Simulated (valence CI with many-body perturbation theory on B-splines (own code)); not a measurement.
The numbers below are computed, except where a source is named.
Basis-set convergence for Lv XLV

Level of theory: relativistic CI+MBPT: four valence electrons over a frozen Dirac-Fock core [Xe] 4f14, a basis of 7 s, 7 p, 8 d, 6 f, 4 g, 1 h functions for each j, with the one-electron correlation potential Σ1, the two-electron term Σ2, the three-electron term Σ3, Breit, model QED; selected CI, second order for the rest, scaled by the run's own slope (own B-spline code, finite nucleus).

The last digits are not significant, and no measured levels were compared; by estimate large intervals hold to a few tenths of a per cent, small ones and those within an open d or f shell to about a per cent. The list stops below the first excitations out of the core. Only levels of the ground parity were solved; by the run's estimate the other parity begins above the list, which can be wrong where configurations are misplaced. The start configuration was taken from a lighter ion of the sequence.

The reference run has the lowest level (5d3/2^4) J=0 and an ionisation energy of 1748.92 eV. Its largest variational space holds 17582 state functions.

Levels are named by their leading jj configuration (3d3/2^4 stands for four electrons in 3d with j = 3/2), which in mixed levels can hold well under half, so a name can repeat and another be missing. Letters in brackets count levels of one name in rising energy.

Changed runs:
A. basis 6 s, 6 p, 5 d, 5 f, 1 g
B. basis 5 s, 5 p, 4 d, 4 f

Excitation energies of the reference run in cm⁻¹, and shifts in cm⁻¹:

```
                    Level  Reference      A      B
      (5d3/2^3 5d5/2) J=1     375916   -275   -588
      (5d3/2^3 5d5/2) J=4     412625    -58   +438
      (5d3/2^3 5d5/2) J=2     421229   -120   +653
      (5d3/2^3 5d5/2) J=3     429212    -92   +779
(5d3/2^2 5d5/2^2) J=2 [a]     775044   -378   -446
(5d3/2^2 5d5/2^2) J=0 [a]     777288   -333   -748
(5d3/2^2 5d5/2^2) J=4 [a]     788209   -298   -187
(5d3/2^2 5d5/2^2) J=3 [a]     791243   -348   -143
    (5d3/2^2 5d5/2^2) J=5     803915   -201   +396
    (5d3/2^2 5d5/2^2) J=6     815036   -115   +758
    (5d3/2^2 5d5/2^2) J=1     816395   -221   +602
(5d3/2^2 5d5/2^2) J=3 [b]     823299   -159   +885
   Ionisation energy (eV)    1748.92  -0.08  -0.17
```

Timing: 3 timed runs behind this needed 50 to 74 s of wall time each, on one thread of Arm Neoverse V1. The hosts were shared, so the times are rough.
